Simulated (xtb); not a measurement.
HF$_{2}$ (SMILES F.[F-]), charge -1, singlet, geometry from GFN2-xTB, atoms displaced at random by about 0.05 Å a coordinate; xtb with GFN2-xTB.

Input for xtb:
```
$ xtb mol.xyz --gfn 2 --chrg -1 --opt lax --json

# file mol.xyz
3

F      0.00419878     0.02922881    -1.13024438
H      0.03894366    -0.02979856    -0.02555801
F     -0.02429998    -0.04056569     1.09560146
```

Write the output that xtb gives for this input, abridged.


```
   ID    Z sym.   atoms
    1    9 F      1, 3
    2    1 H      2

           -------------------------------------------------
          |                Calculation Setup                |
           -------------------------------------------------

           -------------------------------------------------
          |                 G F N 2 - x T B                 |
           -------------------------------------------------

          ...................................................
          :                      SETUP                      :
          :.................................................:
          :  # basis functions                   9          :
          :  # atomic orbitals                   9          :
          :  # shells                            5          :
          :  # electrons                        16          :
          :  max. iterations                   250          :
          :  Hamiltonian                  GFN2-xTB          :
          :  restarted?                      false          :
          :  GBSA solvation                  false          :
          :  PC potential                    false          :
          :  electronic temp.          300.0000000     K    :
          :  accuracy                    1.0000000          :
          :  -> integral cutoff          0.2500000E+02      :
          :  -> integral neglect         0.1000000E-07      :
          :  -> SCF convergence          0.1000000E-05 Eh   :
          :  -> wf. convergence          0.1000000E-03 e    :
          :  Broyden damping             0.4000000          :
          :  net charge                         -1          :
          :  unpaired electrons                  0          :
          ...................................................

 iter      E             dE          RMSdq      gap      omega  full diag
   1    -10.2076705 -0.102077E+02  0.392E+00   19.46       0.0  T
   2    -10.2084371 -0.766592E-03  0.233E+00   19.30       1.0  T
   3    -10.2087162 -0.279086E-03  0.243E-01   19.17       1.0  T
   4    -10.2087219 -0.568264E-05  0.395E-02   19.22       1.5  T
   5    -10.2087219 -0.603599E-07  0.126E-02   19.22       4.6  T
   6    -10.2087219 -0.232472E-07  0.687E-04   19.22      84.0  T
   7    -10.2087219 -0.961311E-10  0.446E-05   19.22    1295.0  T

   *** convergence criteria satisfied after 7 iterations ***

         :::::::::::::::::::::::::::::::::::::::::::::::::::::
         ::                     SUMMARY                     ::
         :::::::::::::::::::::::::::::::::::::::::::::::::::::
         :: total energy             -10.202499850685 Eh    ::
         :: gradient norm              0.015588122077 Eh/a0 ::
         :: HOMO-LUMO gap             19.221357612995 eV    ::
         ::.................................................::
         :: SCC energy               -10.208721936229 Eh    ::
         :: -> isotropic ES            0.233491189571 Eh    ::
         :: -> anisotropic ES          0.000194653307 Eh    ::
         :: -> anisotropic XC         -0.001935561905 Eh    ::
         :: -> dispersion             -0.000335936312 Eh    ::
         :: repulsion energy           0.006222085544 Eh    ::
         :: add. restraining           0.000000000000 Eh    ::
         :: total charge              -1.000000000000 e     ::
         :::::::::::::::::::::::::::::::::::::::::::::::::::::

      -----------------------------------------------------------
     |                   =====================                   |
     |                        A N C O P T                        |
     |                   =====================                   |
     |               Approximate Normal Coordinate               |
     |                Rational Function Optimizer                |
      -----------------------------------------------------------
      -----------------------------------------------------------
     |                   =====================                   |
     |                        A N C O P T                        |
     |                   =====================                   |
     |               Approximate Normal Coordinate               |
     |                Rational Function Optimizer                |
      -----------------------------------------------------------

          ...................................................
          :                      SETUP                      :
          :.................................................:
          :   optimization level               lax          :
          :   max. optcycles                   200          :
          :   ANC micro-cycles                  20          :
          :   degrees of freedom                 3          :
          :.................................................:
          :   RF solver                   davidson          :
          :   write xtbopt.log                true          :
          :   linear?                        false          :
          :   energy convergence         0.2000000E-04 Eh   :
          :   grad. convergence          0.2500000E-02 Eh/α :
          :   maxmium RF displ.          1.0000000          :
          :   Hlow (freq-cutoff)         0.1000000E-01      :
          :   Hmax (freq-cutoff)         5.0000000          :
          :   S6 in model hess.         20.0000000          :
          ...................................................

generating ANC from exact Hessian ...
Using Lindh-Hessian (1995)
 Shifting diagonal of input Hessian by    0.0000000000000000
 Lowest  eigenvalues of input Hessian
    0.000000    0.000000    0.000000    0.000000    0.000000    0.000000
    0.177345    0.453205    1.185346
 Highest eigenvalues
    0.000000    0.000000    0.000000    0.177345    0.453205    1.185346

........................................................................
.............................. CYCLE    1 ..............................
[...]
 * total energy  :   -10.2024999 Eh     change       -0.1632472E-11 Eh
 * total energy  :   -10.2030519 Eh     change       -0.5520060E-03 Eh
 * total energy  :   -10.2032669 Eh     change       -0.2150082E-03 Eh
 * total energy  :   -10.2032690 Eh     change       -0.2122824E-05 Eh
   *** GEOMETRY OPTIMIZATION CONVERGED AFTER 4 ITERATIONS ***
[...]

           -------------------------------------------------
          |                Final Singlepoint                |
           -------------------------------------------------

          ...................................................
          :                      SETUP                      :
          :.................................................:
          :  # basis functions                   9          :
          :  # atomic orbitals                   9          :
          :  # shells                            5          :
          :  # electrons                        16          :
          :  max. iterations                   250          :
          :  Hamiltonian                  GFN2-xTB          :
          :  restarted?                      false          :
          :  GBSA solvation                  false          :
          :  PC potential                    false          :
          :  electronic temp.          300.0000000     K    :
          :  accuracy                    1.0000000          :
          :  -> integral cutoff          0.2500000E+02      :
          :  -> integral neglect         0.1000000E-07      :
          :  -> SCF convergence          0.1000000E-05 Eh   :
          :  -> wf. convergence          0.1000000E-03 e    :
          :  Broyden damping             0.4000000          :
          :  net charge                         -1          :
          :  unpaired electrons                  0          :
          ...................................................

 iter      E             dE          RMSdq      gap      omega  full diag
   1    -10.2079948 -0.102080E+02  0.421E-06   17.43       0.0  T
   2    -10.2079948 -0.106581E-13  0.242E-06   17.43   23898.2  T
   3    -10.2079948  0.355271E-14  0.362E-07   17.43  100000.0  T

   *** convergence criteria satisfied after 3 iterations ***

         :::::::::::::::::::::::::::::::::::::::::::::::::::::
         ::                     SUMMARY                     ::
         :::::::::::::::::::::::::::::::::::::::::::::::::::::
         :: total energy             -10.203268987781 Eh    ::
         :: gradient norm              0.000896148006 Eh/a0 ::
         :: HOMO-LUMO gap             17.426191091098 eV    ::
         ::.................................................::
         :: SCC energy               -10.207994820763 Eh    ::
         :: -> isotropic ES            0.233397683661 Eh    ::
         :: -> anisotropic ES          0.000693448827 Eh    ::
         :: -> anisotropic XC         -0.001583934655 Eh    ::
         :: -> dispersion             -0.000335042357 Eh    ::
         :: repulsion energy           0.004725832982 Eh    ::
         :: add. restraining           0.000000000000 Eh    ::
         :: total charge              -1.000000000000 e     ::
         :::::::::::::::::::::::::::::::::::::::::::::::::::::

           -------------------------------------------------
          |                Property Printout                |
           -------------------------------------------------

    * Orbital Energies and Occupations

         #    Occupation            Energy/Eh            Energy/eV
      -------------------------------------------------------------
         1        2.0000           -0.4593398             -12.4993
         2        2.0000           -0.4391568             -11.9501
         3        2.0000           -0.2316782              -6.3043
         4        2.0000           -0.1719562              -4.6792
         5        2.0000           -0.1719562              -4.6792
         6        2.0000           -0.1681015              -4.5743
         7        2.0000           -0.1681015              -4.5743
         8        2.0000           -0.1591597              -4.3310 (HOMO)
         9                          0.4812410              13.0952 (LUMO)
      -------------------------------------------------------------
                  HL-Gap            0.6404007 Eh           17.4262 eV
             Fermi-level            0.1610406 Eh            4.3821 eV

     #   Z          covCN         q      C6AA      α(0)
     1   9 F        0.655    -0.695    17.895     4.993
     2   1 H        1.298     0.397     0.478     1.079
     3   9 F        0.644    -0.702    18.015     5.009

 Mol. C6AA /au·bohr⁶  :         83.504199
 Mol. C8AA /au·bohr⁸  :       1395.878678
 Mol. α(0) /au        :         11.081126

Wiberg/Mayer (AO) data.
largest (>0.10) Wiberg bond orders for each atom

 ---------------------------------------------------------------------------
     #   Z sym  total        # sym  WBO       # sym  WBO       # sym  WBO
 ---------------------------------------------------------------------------
     1   9 F    0.517 --     2 H    0.426
     2   1 H    0.842 --     1 F    0.426     3 F    0.416
     3   9 F    0.507 --     2 H    0.416
 ---------------------------------------------------------------------------

Topologies differ in total number of bonds
Writing topology from bond orders to xtbtopo.mol

molecular dipole:
                 x           y           z       tot (Debye)
 q only:       -0.014       0.028       0.017
   full:       -0.014       0.028       0.021       0.095
molecular quadrupole (traceless):
                xx          xy          yy          xz          yz          zz
 q only:        3.246      -0.003       3.237       0.126       0.304      -6.484
  q+dip:        3.664      -0.004       3.654       0.142       0.343      -7.319
   full:        3.642      -0.004       3.632       0.141       0.341      -7.273

optimized geometry written to: xtbopt.xyz

           -------------------------------------------------
          | TOTAL ENERGY              -10.203268987781 Eh   |
          | GRADIENT NORM               0.000896148006 Eh/α |
          | HOMO-LUMO GAP              17.426191091098 eV   |
           -------------------------------------------------

normal termination of xtb
```
